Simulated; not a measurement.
The numbers below are computed, except where a source is named.
Species: Bi4+. Configuration: [Xe] 4f14 5d10 6s0.5 5f0.5 (fractional occupations, a model configuration). Code: a radial shooting solver on a logarithmic mesh with Libxc functionals. Model: scalar-relativistic Kohn-Sham, r2SCAN, spin-polarised, spherical densities, finite nucleus; open shells are filled with parallel spins first (spin-orbit coupling, left out, can overturn this in heavy ions); meta-GGA in the generalised Kohn-Sham scheme; Fermi nuclear charge, rms radius 5.5211 fm.

Local quantities along the radius. ELF = 1/(1 + alpha^2) is the electron localisation function; alpha = (tau - tau_W)/tau_unif compares the Pauli kinetic energy density with that of the uniform gas (summed over spins). tau is taken from the large components.

r (bohr),ELF,alpha
0.0007027,1.000,0.02056
0.000818,1.000,0.02121
0.00096,1.000,0.02208
0.001118,0.999,0.02312
0.001301,0.999,0.02442
0.001515,0.999,0.02605
0.001763,0.999,0.02810
0.002069,0.999,0.03084
0.002409,0.999,0.03420
0.002804,0.999,0.03853
0.003265,0.998,0.04422
0.0038,0.997,0.05181
0.004424,0.996,0.06214
0.005192,0.994,0.07741
0.006044,0.990,0.09832
0.007037,0.984,0.1290
0.008192,0.970,0.1752
0.009537,0.943,0.2462
0.01119,0.883,0.3644
0.01303,0.775,0.5388
0.01517,0.616,0.7901
0.01766,0.454,1.097
0.02056,0.353,1.353
0.02412,0.339,1.396
0.02808,0.411,1.196
0.03269,0.542,0.9187
0.03806,0.668,0.7057
0.04431,0.735,0.6001
0.05199,0.729,0.6103
0.06053,0.636,0.7560
0.07047,0.476,1.050
0.08203,0.358,1.338
0.0955,0.377,1.284
0.1112,0.522,0.9578
0.1305,0.673,0.6964
0.1519,0.711,0.6371
0.1768,0.609,0.8016
0.2058,0.385,1.263
0.2396,0.286,1.578
0.2812,0.438,1.132
0.3274,0.646,0.7397
0.3811,0.720,0.6241
0.4437,0.666,0.7084
0.5165,0.494,1.011
0.6061,0.319,1.460
0.7057,0.347,1.371
0.8215,0.543,0.9172
0.9564,0.678,0.6884
1.113,0.683,0.6808
1.307,0.591,0.8312
1.521,0.443,1.121
1.771,0.279,1.607
2.061,0.146,2.419
2.4,0.062,3.885
2.794,0.024,6.407
3.278,0.010,9.839
3.817,0.006,13.34
4.443,0.003,18.45
5.173,0.001,28.93
6.022,0.000,54.69
7.067,0.000,136.8
8.227,0.000,429.0

On this mesh the ELF has minima near r = 0.024, 0.082, 0.24, 0.61 bohr, which separate the shells, and maxima near 0.044 (0.74), 0.15 (0.71), 0.38 (0.72), 1.1 (0.68).

Run time: the calculation behind this took 0.34 s on one thread (processor not recorded).
